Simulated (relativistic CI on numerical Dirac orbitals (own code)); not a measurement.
# Mt65+: q coefficients and field-shift factors

Computed by Dirac-Coulomb-Breit CI, orbitals from a KLI potential per configuration, derivatives by finite differences, unscaled Slater integrals, QED left out (own radial code, finite nucleus).

CI space (outside the closed core [Ar] 3d10): 4s2.4p6.4d8, 4s2.4p6.4d7.4f, 4s2.4p5.4d9, 4s2.4p4.4d10, 4s2.4p5.4d8.4f, 4s.4p6.4d9, 4s.4p6.4d8.4f, 4p6.4d10. Levels of other configurations are missing.

With x = (α/α₀)² − 1 an excitation energy changes as ω = ω₀ + qx; K = 2q/ω₀ is the relative enhancement. Terms are leading LS components, so labels can repeat. The field-shift factor is F = δν/δ⟨r²⟩ for the transition from the lowest level.

Lowest level 4s2.4p6.4d8 3F_4.

```tsv
Level	ω₀ (cm⁻¹)	q (cm⁻¹)	K	F (GHz/fm²)
4s2.4p6.4d8 1D_2	49235	2144	0.0871	-2.36
4s2.4p6.4d8 1S_0	169949	9011	0.106	5.16
4s2.4p6.4d8 3F_3	1055550	1.124e+06	2.13	252
4s2.4p6.4d8 3P_2	1109842	1.126e+06	2.03	253
4s2.4p6.4d8 3P_1	1135289	1.129e+06	1.99	257
4s2.4p6.4d8 1G_4	1137124	1.121e+06	1.97	256
4s2.4p6.4d8 3F_2	2153547	2.251e+06	2.09	502
4s2.4p6.4d8 3P_0	2289669	2.253e+06	1.97	513
4s2.4p6.4d7.4f 3G°_4	2906543	24680	0.017	404
4s2.4p6.4d7.4f 5G°_5	2930979	30610	0.0209	407
4s2.4p6.4d7.4f 3F°_3	2942985	35120	0.0239	406
4s2.4p6.4d7.4f 3P°_2	2945510	27830	0.0189	405
4s2.4p6.4d7.4f 3H°_6	2959226	20370	0.0138	405
4s2.4p6.4d7.4f 3F°_2	2959816	31010	0.021	402
4s2.4p6.4d7.4f 3I°_7	2963054	13330	0.009	407
4s2.4p6.4d7.4f 3D°_1	2983740	33550	0.0225	395
4s2.4p6.4d7.4f 3G°_4	2997759	27850	0.0186	401
4s2.4p6.4d7.4f 3G°_3	3018232	31110	0.0206	408
4s2.4p6.4d7.4f 3P°_0	3047388	32190	0.0211	409
4s2.4p6.4d7.4f 3F°_3	3087157	35180	0.0228	411
4s2.4p6.4d7.4f 3H°_5	3092808	28380	0.0184	412
4s2.4p6.4d7.4f 3P°_1	3108430	41410	0.0266	407
4s2.4p6.4d7.4f 3G°_4	3119998	35390	0.0227	412
```

At this charge energies of transitions that change n are usually good to better than 1 %, and those within a shell (Δn = 0) to a few per cent.
